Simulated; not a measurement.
Values are calculated unless marked as measured or tabulated.
Species: the mendelevium ion Md2+. Configuration: [Rn] 5f10.5 7p2.5 (fractional occupations, a model configuration).

Code: a radial shooting solver on a logarithmic mesh with Libxc functionals. Model: Dirac Kohn-Sham, BLYP, spin-unpolarised, spherical densities, point nucleus; open shells fill j = l - 1/2 first.

Energy parts (hartree):
total: -35857.5095
kinetic: 46890.8425
electron-nucleus: -95231.0159
Hartree: 13055.3942
exchange-correlation: -572.7302

Orbitals (lengths in bohr, moments of r in powers of bohr; r(max) is where P^2 peaks):
| orbital | occ. | eigenvalue (hartree) | r(max) | small-component weight |
|---|---|---|---|---|
| 1s1/2 | 2 | -5376.030 | 0.006739 | 1.60e-01 |
| 2s1/2 | 2 | -1042.534 | 0.04172 | 3.84e-02 |
| 2p1/2 | 2 | -1007.521 | 0.02889 | 3.86e-02 |
| 2p3/2 | 4 | -780.7279 | 0.03909 | 3.11e-02 |
| 3s1/2 | 2 | -271.6174 | 0.1186 | 1.34e-02 |
| 3p1/2 | 2 | -255.8475 | 0.1091 | 1.33e-02 |
| 3p3/2 | 4 | -202.3133 | 0.1292 | 1.11e-02 |
| 3d3/2 | 4 | -178.5835 | 0.09855 | 1.10e-02 |
| 3d5/2 | 6 | -168.4049 | 0.1037 | 1.05e-02 |
| 4s1/2 | 2 | -73.71888 | 0.2629 | 5.02e-03 |
| 4p1/2 | 2 | -66.45365 | 0.2582 | 4.91e-03 |
| 4p3/2 | 4 | -51.85278 | 0.2959 | 4.07e-03 |
| 4d3/2 | 4 | -40.69924 | 0.2824 | 3.85e-03 |
| 4d5/2 | 6 | -38.12925 | 0.2927 | 3.66e-03 |
| 4f5/2 | 6 | -23.43157 | 0.2437 | 3.31e-03 |
| 4f7/2 | 8 | -22.71326 | 0.2481 | 3.23e-03 |
| 5s1/2 | 2 | -18.01037 | 0.5335 | 1.76e-03 |
| 5p1/2 | 2 | -15.00534 | 0.5442 | 1.65e-03 |
| 5p3/2 | 4 | -11.17577 | 0.6187 | 1.33e-03 |
| 5d3/2 | 4 | -6.85020 | 0.6528 | 1.11e-03 |
| 5d5/2 | 6 | -6.28328 | 0.6758 | 1.04e-03 |
| 6s1/2 | 2 | -3.45333 | 1.105 | 4.52e-04 |
| 6p1/2 | 2 | -2.51838 | 1.188 | 3.72e-04 |
| 6p3/2 | 4 | -1.85416 | 1.386 | 2.68e-04 |
| 5f5/2 | 6 | -1.48730 | 0.7857 | 6.11e-04 |
| 5f7/2 | 4.5 | -1.39806 | 0.8014 | 5.84e-04 |
| 7p1/2 | 2 | -0.59783 | 2.972 | 6.30e-05 |
| 7p3/2 | 0.5 | -0.49990 | 3.451 | 4.97e-05 |

The highest occupied level is 7p3/2 at -13.603 eV. The density falls to 0.001 e/bohr^3 at r = 4.88 bohr.

Time and hardware: the run behind this needed 0.24 s of wall time on one thread (processor not recorded).
